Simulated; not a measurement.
Born–Oppenheimer molecular dynamics of H8O4SiSn (14 atoms, charge 0, multiplicity 1). It starts at the highest image of a converged band. Of that band: The profile has 2 maxima (images 4, 7) with wells between them (image 6): this band takes more than one step, which may be the mechanism or a detour left from its start path. Neighbouring images differ by up to 2.6 eV, so the band resolves the path poorly. A vibrational analysis at the climbing image gives one clearly imaginary mode, 1906i cm⁻¹: a first-order saddle point.

Method: RHF/def2-SVP.

```json
{
 "ensemble": "NVE (velocity Verlet)",
 "time step": "0.5 fs",
 "steps asked": "200",
 "starting velocities drawn for": "100 K",
 "seed": "3269"
}
```

Frames 1 fs apart, positions in Å, forces in eV/Å.

Velocities at 60 fs (Å/ps):

```
Sn -4.06 -4.85 0.44
O -5.66 -8.49 1.99
H 25.30 -11.66 -6.31
O -2.12 7.24 4.56
H 11.38 5.37 12.37
O 6.58 3.01 4.02
H 5.94 8.38 -2.20
O 4.02 -2.38 -11.58
H -8.99 16.73 -7.57
Si 14.24 18.20 -1.53
H 2.37 10.91 -0.15
H 29.75 34.45 3.86
H 19.40 18.03 -7.79
H -48.48 -8.30 14.48
```

```xyz
14
Properties=species:S:1:pos:R:3:forces:R:3 time_fs=60 energy_less_start_eV=-1.591 T=1126
Sn -0.077 -0.060 0.098 -0.38 -0.51 0.45
O -0.430 -0.623 2.005 0.70 0.23 -1.62
H -0.225 -1.553 1.951 -0.24 0.19 0.55
O 1.762 0.018 -0.553 -0.17 -0.52 0.36
H 2.211 -0.816 -0.633 -0.05 0.27 -0.02
O -0.900 1.537 -0.642 -0.36 -0.32 0.08
H -1.620 1.310 -1.217 0.05 0.20 0.00
O -1.001 -1.630 -0.704 -0.26 0.54 0.57
H -1.807 -1.806 -0.214 0.59 -0.08 -0.49
Si 2.015 3.111 1.288 -1.88 -2.00 0.02
H 3.024 2.427 2.180 -0.34 0.37 -0.39
H 2.516 3.186 -0.138 -0.28 0.23 0.80
H 1.532 4.378 1.924 0.31 -0.24 -0.40
H 0.630 2.095 1.291 2.32 1.64 0.10
14
Properties=species:S:1:pos:R:3:forces:R:3 time_fs=61 energy_less_start_eV=-1.422 T=1018
Sn -0.082 -0.065 0.099 -0.30 -0.41 0.46
O -0.435 -0.631 2.006 0.84 -0.25 -1.71
H -0.201 -1.563 1.947 -0.38 0.63 0.61
O 1.759 0.025 -0.548 0.00 -0.82 0.34
H 2.222 -0.809 -0.621 -0.22 0.56 0.00
O -0.893 1.540 -0.638 -0.50 -0.38 -0.03
H -1.614 1.319 -1.219 0.15 0.23 0.08
O -0.997 -1.633 -0.715 -0.54 0.52 0.75
H -1.813 -1.790 -0.224 0.82 -0.09 -0.66
Si 2.029 3.129 1.287 -2.12 -2.11 0.03
H 3.025 2.440 2.178 -0.27 0.31 -0.33
H 2.545 3.221 -0.130 -0.32 0.15 0.74
H 1.553 4.395 1.915 0.26 -0.16 -0.33
H 0.593 2.094 1.306 2.59 1.80 0.04
14
Properties=species:S:1:pos:R:3:forces:R:3 time_fs=62 energy_less_start_eV=-1.365 T=981
Sn -0.086 -0.070 0.099 -0.23 -0.34 0.44
O -0.440 -0.640 2.006 0.90 -0.35 -1.75
H -0.180 -1.567 1.949 -0.43 0.73 0.63
O 1.757 0.031 -0.543 0.00 -0.82 0.36
H 2.231 -0.797 -0.609 -0.23 0.55 0.00
O -0.887 1.542 -0.634 -0.52 -0.40 -0.03
H -1.606 1.331 -1.220 0.16 0.23 0.09
O -0.993 -1.634 -0.726 -0.39 0.59 0.68
H -1.811 -1.775 -0.240 0.62 -0.19 -0.57
Si 2.042 3.146 1.286 -2.32 -2.12 0.06
H 3.023 2.455 2.173 -0.13 0.22 -0.21
H 2.570 3.258 -0.115 -0.31 0.09 0.55
H 1.576 4.411 1.902 0.19 -0.02 -0.22
H 0.581 2.111 1.321 2.70 1.83 -0.03
14
Properties=species:S:1:pos:R:3:forces:R:3 time_fs=63 energy_less_start_eV=-1.420 T=1016
Sn -0.090 -0.075 0.100 -0.16 -0.31 0.40
O -0.445 -0.649 2.006 0.83 -0.04 -1.75
H -0.164 -1.565 1.958 -0.37 0.44 0.60
O 1.755 0.037 -0.538 -0.18 -0.54 0.40
H 2.238 -0.779 -0.596 -0.08 0.27 -0.02
O -0.881 1.545 -0.630 -0.42 -0.39 0.08
H -1.597 1.345 -1.221 0.07 0.19 0.02
O -0.990 -1.636 -0.737 0.12 0.71 0.39
H -1.803 -1.761 -0.262 0.05 -0.34 -0.26
Si 2.055 3.162 1.284 -2.49 -2.07 0.13
H 3.020 2.473 2.166 0.06 0.09 -0.04
H 2.592 3.296 -0.096 -0.24 0.03 0.27
H 1.601 4.426 1.887 0.12 0.16 -0.10
H 0.594 2.146 1.336 2.67 1.77 -0.12
14
Properties=species:S:1:pos:R:3:forces:R:3 time_fs=64 energy_less_start_eV=-1.552 T=1101
Sn -0.094 -0.080 0.100 -0.10 -0.30 0.33
O -0.449 -0.658 2.004 0.66 0.56 -1.70
H -0.151 -1.558 1.972 -0.20 -0.10 0.55
O 1.753 0.043 -0.533 -0.46 -0.11 0.45
H 2.244 -0.759 -0.584 0.17 -0.15 -0.04
O -0.876 1.547 -0.626 -0.25 -0.36 0.25
H -1.587 1.360 -1.222 -0.06 0.13 -0.08
O -0.986 -1.637 -0.747 0.74 0.83 0.04
H -1.795 -1.751 -0.286 -0.61 -0.47 0.09
Si 2.066 3.178 1.283 -2.60 -1.92 0.25
H 3.018 2.492 2.158 0.28 -0.04 0.14
H 2.612 3.334 -0.073 -0.14 -0.01 -0.08
H 1.628 4.443 1.871 0.06 0.34 0.04
H 0.633 2.197 1.350 2.49 1.61 -0.22
14
Properties=species:S:1:pos:R:3:forces:R:3 time_fs=65 energy_less_start_eV=-1.732 T=1217
Sn -0.098 -0.085 0.101 -0.05 -0.33 0.24
O -0.452 -0.666 2.002 0.47 1.12 -1.65
H -0.140 -1.553 1.991 0.00 -0.60 0.50
O 1.750 0.049 -0.527 -0.68 0.21 0.49
H 2.252 -0.741 -0.573 0.35 -0.46 -0.05
O -0.870 1.549 -0.622 -0.11 -0.33 0.41
H -1.578 1.377 -1.223 -0.16 0.09 -0.15
O -0.982 -1.638 -0.757 1.05 0.86 -0.14
H -1.793 -1.745 -0.310 -0.95 -0.54 0.26
Si 2.077 3.193 1.281 -2.49 -1.60 0.40
H 3.018 2.510 2.152 0.48 -0.15 0.30
H 2.631 3.372 -0.051 -0.01 -0.05 -0.43
H 1.655 4.463 1.855 0.03 0.48 0.15
H 0.696 2.264 1.362 2.07 1.29 -0.33
14
Properties=species:S:1:pos:R:3:forces:R:3 time_fs=66 energy_less_start_eV=-1.923 T=1339
Sn -0.102 -0.090 0.101 -0.01 -0.38 0.16
O -0.455 -0.674 1.998 0.38 1.31 -1.57
H -0.129 -1.553 2.015 0.08 -0.72 0.45
O 1.747 0.055 -0.521 -0.69 0.22 0.50
H 2.263 -0.727 -0.561 0.34 -0.44 -0.03
O -0.865 1.551 -0.618 -0.07 -0.32 0.48
H -1.570 1.395 -1.225 -0.15 0.07 -0.14
O -0.978 -1.638 -0.768 0.77 0.80 -0.01
H -1.799 -1.744 -0.331 -0.71 -0.51 0.11
Si 2.087 3.207 1.280 -1.91 -0.98 0.54
H 3.023 2.527 2.149 0.61 -0.20 0.39
H 2.650 3.410 -0.034 0.09 -0.08 -0.69
H 1.682 4.488 1.841 0.03 0.53 0.23
H 0.778 2.343 1.370 1.23 0.69 -0.40
14
Properties=species:S:1:pos:R:3:forces:R:3 time_fs=67 energy_less_start_eV=-2.009 T=1392
Sn -0.106 -0.095 0.102 0.02 -0.44 0.08
O -0.458 -0.681 1.993 0.46 1.00 -1.43
H -0.118 -1.559 2.043 -0.02 -0.33 0.36
O 1.744 0.061 -0.515 -0.48 -0.07 0.48
H 2.277 -0.716 -0.550 0.11 -0.13 0.00
O -0.860 1.552 -0.613 -0.13 -0.31 0.46
H -1.564 1.413 -1.229 -0.04 0.06 -0.04
O -0.973 -1.637 -0.778 0.08 0.66 0.28
H -1.812 -1.748 -0.351 -0.05 -0.40 -0.22
Si 2.096 3.221 1.279 -0.50 0.13 0.60
H 3.034 2.542 2.149 0.65 -0.18 0.39
H 2.669 3.446 -0.023 0.14 -0.12 -0.81
H 1.709 4.518 1.829 0.07 0.48 0.26
H 0.872 2.428 1.375 -0.30 -0.34 -0.41
14
Properties=species:S:1:pos:R:3:forces:R:3 time_fs=68 energy_less_start_eV=-1.853 T=1292
Sn -0.110 -0.100 0.102 0.05 -0.48 0.00
O -0.461 -0.687 1.988 0.64 0.44 -1.22
H -0.107 -1.569 2.075 -0.23 0.30 0.21
O 1.740 0.067 -0.508 -0.18 -0.44 0.47
H 2.292 -0.707 -0.539 -0.19 0.26 0.03
O -0.854 1.554 -0.608 -0.24 -0.31 0.39
H -1.558 1.432 -1.233 0.10 0.05 0.10
O -0.968 -1.637 -0.788 -0.58 0.50 0.52
H -1.825 -1.756 -0.373 0.59 -0.28 -0.50
Si 2.105 3.236 1.278 1.88 1.76 0.53
H 3.050 2.555 2.153 0.57 -0.10 0.29
H 2.690 3.482 -0.019 0.11 -0.19 -0.76
H 1.738 4.552 1.820 0.11 0.33 0.25
H 0.962 2.510 1.376 -2.63 -1.84 -0.31
14
Properties=species:S:1:pos:R:3:forces:R:3 time_fs=69 energy_less_start_eV=-1.544 T=1097
Sn -0.115 -0.105 0.103 0.08 -0.50 -0.07
O -0.463 -0.694 1.982 0.78 -0.02 -0.96
H -0.098 -1.575 2.108 -0.41 0.80 0.03
O 1.736 0.072 -0.502 0.03 -0.65 0.45
H 2.306 -0.696 -0.528 -0.40 0.49 0.05
O -0.849 1.555 -0.603 -0.32 -0.30 0.34
H -1.550 1.451 -1.237 0.20 0.03 0.20
O -0.963 -1.636 -0.798 -0.91 0.37 0.57
H -1.833 -1.767 -0.400 0.90 -0.20 -0.59
Si 2.115 3.251 1.278 4.43 3.40 0.37
H 3.072 2.567 2.159 0.39 0.02 0.13
H 2.712 3.516 -0.023 0.02 -0.28 -0.56
H 1.767 4.590 1.813 0.16 0.11 0.20
H 1.027 2.574 1.374 -4.96 -3.27 -0.15
14
Properties=species:S:1:pos:R:3:forces:R:3 time_fs=70 energy_less_start_eV=-1.471 T=1052
Sn -0.119 -0.110 0.104 0.12 -0.49 -0.15
O -0.465 -0.700 1.975 0.78 -0.14 -0.72
H -0.092 -1.575 2.142 -0.45 0.95 -0.12
O 1.733 0.077 -0.495 0.04 -0.61 0.45
H 2.315 -0.680 -0.516 -0.40 0.45 0.06
O -0.844 1.556 -0.597 -0.31 -0.28 0.37
H -1.541 1.471 -1.238 0.20 0.00 0.21
O -0.959 -1.634 -0.808 -0.77 0.31 0.40
H -1.833 -1.779 -0.433 0.75 -0.18 -0.47
Si 2.126 3.267 1.277 5.38 3.95 0.30
H 3.098 2.580 2.167 0.15 0.14 -0.07
H 2.734 3.547 -0.032 -0.11 -0.39 -0.30
H 1.798 4.628 1.807 0.17 -0.16 0.15
H 1.045 2.607 1.370 -5.56 -3.58 -0.10
14
Properties=species:S:1:pos:R:3:forces:R:3 time_fs=71 energy_less_start_eV=-1.763 T=1235
Sn -0.123 -0.115 0.104 0.16 -0.45 -0.22
O -0.467 -0.706 1.968 0.60 0.14 -0.57
H -0.091 -1.565 2.175 -0.31 0.70 -0.18
O 1.729 0.082 -0.487 -0.16 -0.32 0.44
H 2.321 -0.659 -0.503 -0.20 0.16 0.05
O -0.840 1.557 -0.592 -0.21 -0.26 0.47
H -1.531 1.491 -1.238 0.10 -0.04 0.13
O -0.955 -1.633 -0.817 -0.23 0.33 0.09
H -1.826 -1.794 -0.469 0.21 -0.23 -0.20
Si 2.139 3.284 1.276 4.03 3.09 0.38
H 3.126 2.593 2.175 -0.10 0.24 -0.25
H 2.755 3.574 -0.044 -0.24 -0.48 -0.03
H 1.830 4.665 1.803 0.16 -0.40 0.09
H 1.012 2.607 1.366 -3.82 -2.47 -0.20
```

Of the whole run (100 fs, mean temperature of the second half 1239 K): The conserved energy stayed within 0.6 meV per atom of its start (net change 0.16 meV per atom), so the integration is sound. The kinetic energy rose, since the run started high on the potential surface and went downhill. It ends in pieces (H4O4Sn + H4Si), so much of that is their flight and rotation, not heat. A run of 0.1 ps of so small a system gives no equilibrium averages. The orbitals stay closed-shell, which can raise the energy where a bond breaks towards radicals; this wasn't checked here.

Run time: 5.3 min on 4 threads of Arm Neoverse V2 (shared host), peak memory 0.4 GiB.
